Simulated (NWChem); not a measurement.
System: AlPH₆O; SMILES of its parts P.[AlH2][OH]

NWChem printed, in part:

```
             Northwest Computational Chemistry Package (NWChem) 7.3.0
             --------------------------------------------------------

                             Geometry "geometry" -> ""
                             -------------------------

 Output coordinates in angstroms (scale by  1.889725989 to convert to a.u.)

  No.       Tag          Charge          X              Y              Z
 ---- ---------------- ---------- -------------- -------------- --------------
    1 Al                  13.0000    -0.64577800     0.98412300    -0.11213000
    2 H                    1.0000    -1.32428100     0.96203200     1.33730700
    3 H                    1.0000    -1.51587900     0.91606700    -1.44293200
    4 O                    8.0000     0.92434800     1.70955000    -0.28678100
    5 H                    1.0000     1.37532800     2.00120300     0.51551600
    6 P                   15.0000     0.04192400    -1.57244100    -0.17903800
    7 H                    1.0000     0.90413200    -2.11216800     0.80396000
    8 H                    1.0000     0.75541800    -2.01684100    -1.31505300
    9 H                    1.0000    -0.93994700    -2.59015700    -0.15339400

 Effective nuclear repulsion energy (a.u.)     143.2718092117

                              NWChem Property Module
                              ----------------------

                                 NWChem DFT Module
                                 -----------------

 Summary of "ao basis" -> "ao basis" (spherical)
 ------------------------------------------------------------------------------
       Tag                 Description            Shells   Functions and Types
 ---------------- ------------------------------  ------  ---------------------
 Al                          6-31g*                  8       18   4s3p1d
 H                           6-31g*                  2        2   2s
 O                           6-31g*                  6       14   3s2p1d
 P                           6-31g*                  8       18   4s3p1d

            General Information
            -------------------
          SCF calculation type: DFT
          Wavefunction type:  closed shell.
          No. of atoms     :     9
          No. of electrons :    42
           Alpha electrons :    21
            Beta electrons :    21
          Charge           :     0
          Spin multiplicity:     1
          Use of symmetry is: off; symmetry adaption is: off
          Maximum number of iterations: 150
          AO basis - number of functions:    62
                     number of shells:    34
          Convergence on energy requested:  1.00D-06
          Convergence on density requested:  1.00D-05
          Convergence on gradient requested:  5.00D-04

              XC Information
              --------------
                     Hartree-Fock (Exact) Exchange  1.000
                   CAM-Becke88 Exchange Functional  1.000
                      VWN V Correlation Functional  0.190 local
              Lee-Yang-Parr Correlation Functional  0.810

           Range-Separation Parameters
           ---------------------------
           Alpha           :  0.19
           Beta            :  0.46
           Gamma           :  0.33
           Short-Range HF  :     F

             Grid Information
             ----------------
          Grid used for XC integration:  medium
          Radial quadrature: Mura-Knowles
          Angular quadrature: Lebedev.
          Tag              B.-S. Rad. Rad. Pts. Rad. Cut. Ang. Pts.
          ---              ---------- --------- --------- ---------
          Al                  1.25       88          10.0       590
          H                   0.35       45          12.0       434
          O                   0.60       49          11.0       434
          P                   1.00       88          11.0       590
          Grid pruning is: on
          Number of quadrature shells:   495
          Spatial weights used:  Erf1

      Superposition of Atomic Density Guess
      -------------------------------------

 Sum of atomic energies:        -660.23252503

      Non-variational initial energy
      ------------------------------

 Total energy =    -660.863639
 1-e energy   =   -1198.960473
 2-e energy   =     394.825025
 HOMO         =      -0.332040
 LUMO         =       0.022961

   convergence    iter        energy       DeltaE   RMS-Dens  Diis-err
 ---------------- ----- ----------------- --------- --------- ---------
 d= 0,ls=0.0,diis     1   -662.4847100524 -8.06D+02  1.83D-02  7.01D-01
 d= 0,ls=0.0,diis     2   -662.4748406913  9.87D-03  9.29D-03  1.03D+00
 d= 0,ls=0.0,diis     3   -662.5717086446 -9.69D-02  1.58D-03  1.24D-02
 d= 0,ls=0.0,diis     4   -662.5730497480 -1.34D-03  3.27D-04  3.22D-04
 d= 0,ls=0.0,diis     5   -662.5731049639 -5.52D-05  1.00D-04  8.96D-06
  Resetting Diis
 d= 0,ls=0.0,diis     6   -662.5731075122 -2.55D-06  2.18D-05  8.18D-07
 d= 0,ls=0.0,diis     7   -662.5731076792 -1.67D-07  3.71D-06  1.75D-08

         Total DFT energy =     -662.573107679230
      One electron energy =    -1202.074628436582
           Coulomb energy =      448.961820253001
    Exchange-Corr. energy =      -52.732108707386
 Nuclear repulsion energy =      143.271809211737

 Numeric. integr. density =       41.999979369237

                       DFT Final Molecular Orbital Analysis
                       ------------------------------------

 Vector   19  Occ=2.000000D+00  E=-3.664483D-01
              MO Center=  2.5D-02,  1.4D+00, -5.7D-01, r^2= 2.7D+00
   Bfn.  Coefficient  Atom+Function         Bfn.  Coefficient  Atom+Function
  ----- ------------  ---------------      ----- ------------  ---------------
    26      0.360285  4 O  py                30      0.261113  4 O  py
    27     -0.258570  4 O  pz                 7     -0.236160  1 Al px
    21      0.186371  3 H  s                 31     -0.186540  4 O  pz
    22      0.174689  3 H  s                 25      0.158856  4 O  px
     9     -0.137380  1 Al pz                 3      0.110772  1 Al px

 Vector   20  Occ=2.000000D+00  E=-3.342681D-01
              MO Center=  2.8D-01,  8.6D-01, -6.6D-02, r^2= 3.6D+00
   Bfn.  Coefficient  Atom+Function         Bfn.  Coefficient  Atom+Function
  ----- ------------  ---------------      ----- ------------  ---------------
    26      0.385166  4 O  py                30      0.305444  4 O  py
    25     -0.294784  4 O  px                46      0.276840  6 P  py
    29     -0.221042  4 O  px                48      0.211404  6 P  s
    44      0.179704  6 P  s                 50      0.180079  6 P  py
    10     -0.168354  1 Al s                 20     -0.159486  2 H  s

 Vector   21  Occ=2.000000D+00  E=-3.277174D-01
              MO Center= -8.5D-01,  1.0D+00, -9.5D-02, r^2= 3.3D+00
   Bfn.  Coefficient  Atom+Function         Bfn.  Coefficient  Atom+Function
  ----- ------------  ---------------      ----- ------------  ---------------
    20      0.294618  2 H  s                 22     -0.289753  3 H  s
     9      0.279901  1 Al pz                19      0.215483  2 H  s
    21     -0.213590  3 H  s                 27     -0.210345  4 O  pz
    26      0.162215  4 O  py                31     -0.159882  4 O  pz
    30      0.129701  4 O  py                 5     -0.127542  1 Al pz

 Vector   22  Occ=0.000000D+00  E= 3.511368D-02
              MO Center= -1.8D-01, -4.1D-01, -1.0D-01, r^2= 6.1D+00
   Bfn.  Coefficient  Atom+Function         Bfn.  Coefficient  Atom+Function
  ----- ------------  ---------------      ----- ------------  ---------------
    62      0.765476  9 H  s                 49      0.729923  6 P  px
    12      0.491505  1 Al py                60     -0.431042  8 H  s
    58     -0.427660  7 H  s                 50      0.307406  6 P  py
    28     -0.302676  4 O  s                 11      0.274846  1 Al px
    45      0.275988  6 P  px                48      0.232397  6 P  s

 Vector   23  Occ=0.000000D+00  E= 4.972289D-02
              MO Center= -8.9D-03, -1.5D+00, -1.5D-01, r^2= 3.3D+00
   Bfn.  Coefficient  Atom+Function         Bfn.  Coefficient  Atom+Function
  ----- ------------  ---------------      ----- ------------  ---------------
    51      1.118390  6 P  pz                60      0.944818  8 H  s
    58     -0.916384  7 H  s                 47      0.395176  6 P  pz
    59      0.160871  8 H  s                 57     -0.158442  7 H  s
    43     -0.139136  6 P  pz                20     -0.129643  2 H  s
    55      0.125171  6 P  d  1              22      0.107449  3 H  s

 Vector   24  Occ=0.000000D+00  E= 6.600215D-02
              MO Center= -4.9D-01,  4.3D-01, -9.6D-02, r^2= 7.4D+00
   Bfn.  Coefficient  Atom+Function         Bfn.  Coefficient  Atom+Function
  ----- ------------  ---------------      ----- ------------  ---------------
    48      0.948641  6 P  s                 12      0.910635  1 Al py
    11     -0.560330  1 Al px                10     -0.545863  1 Al s
    62     -0.454018  9 H  s                 44      0.416447  6 P  s
    50      0.285320  6 P  py                 8      0.282458  1 Al py
    58     -0.233646  7 H  s                 30     -0.199210  4 O  py

     Multipole analysis of the density
     ---------------------------------

[...]

 DFT Linear Response polarizability / au
 Frequency  =       0.0000000 / au
              X              Y              Z
 -----------------------------------------------
 X      46.1058349     -2.2373907      0.8960248
 Y      -2.2374103     56.1869042      0.8657181
 Z       0.8960190      0.8657187     45.6456205
 -----------------------------------------------
 Eigenvalues =      44.5644122     56.7010560     46.6728915
 Isotropic   =      49.3127865
 Anisotropic =      11.2318274
 -----------------------------------------------

 Magnetic Dipole Response Matrix (nonzero elements):

 Exiting AOResponse driver routine
```

Level: CAM-B3LYP/6-31G* (spherical d). The geometry was optimised at B3LYP/6-31G* (spherical d).

Task: Reconstruct the input file.

Result: This is not unique; one that fits is the input that was run:
```
start job
memory heap 200 mb stack 900 mb global 1100 mb
geometry units angstroms noautosym nocenter noautoz
  Al    -0.645778     0.984123    -0.112130
  H     -1.324281     0.962032     1.337307
  H     -1.515879     0.916067    -1.442932
  O      0.924348     1.709550    -0.286781
  H      1.375328     2.001203     0.515516
  P      0.041924    -1.572441    -0.179038
  H      0.904132    -2.112168     0.803960
  H      0.755418    -2.016841    -1.315053
  H     -0.939947    -2.590157    -0.153394
end
basis spherical
  * library 6-31g*
end
dft
  xc xcamb88 1.00 lyp 0.81 vwn_5 0.19 hfexch 1.00
  cam 0.33 cam_alpha 0.19 cam_beta 0.46
  iterations 150
end
property
  response 1 0.0
end
task dft property
```
